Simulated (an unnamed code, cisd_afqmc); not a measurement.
Species: CaF, charge 1, singlet. CaF+ (SMILES [F][Ca+]).
B3LYP-D3(BJ)/def2-TZVP minimum from the unnamed code:
```
Ca
F 1 1.8817
```
Charge +1, spin multiplicity 1.

Total energies in def2-TZVPP, 8 correlated electrons, 10 frozen orbitals. Radicals and triplets start from unrestricted determinants; spin-orbit coupling is neglected. Correlated methods leave the cores frozen (noble-gas shells, and filled d and f shells in the p block). No relativity. The Monte Carlo rows (phaseless AFQMC, CISD trial, step 0.005/hartree) carry one-sigma bars that omit the constraint's bias. Outlying blocks are dropped, and bars are widened where a walk drifts. Over all cases where full CI ran beside it in this data, AFQMC minus full CI had a median of +0.1 mEh and passed +0.4 mEh in a tenth of the cases. The spin of CaF+ ([F][Ca+], singlet) was assumed, and the state is the lowest solution found for it.

```
method         program         energy (Eh)  minus CCSDTQ (mEh)
----------  ----------  ------------------  ------------------
HF             unnamed          -776.10046              281.71
MP2            unnamed          -776.37814                4.04
CCSD           unnamed          -776.37402                8.15
CCSD(T)        unnamed          -776.38193                0.24
CCSDT(Q)       unnamed          -776.38224               -0.07
CCSDTQ         unnamed          -776.38217                0.00
AFQMC/CISD  cisd_afqmc  -776.3824 ± 0.0004          -0.2 ± 0.4
```

Rough core times of the unnamed code's runs on a shared machine: CCSD(T) under 20 s, CCSDT(Q) 40 s, CCSDTQ 10 min.
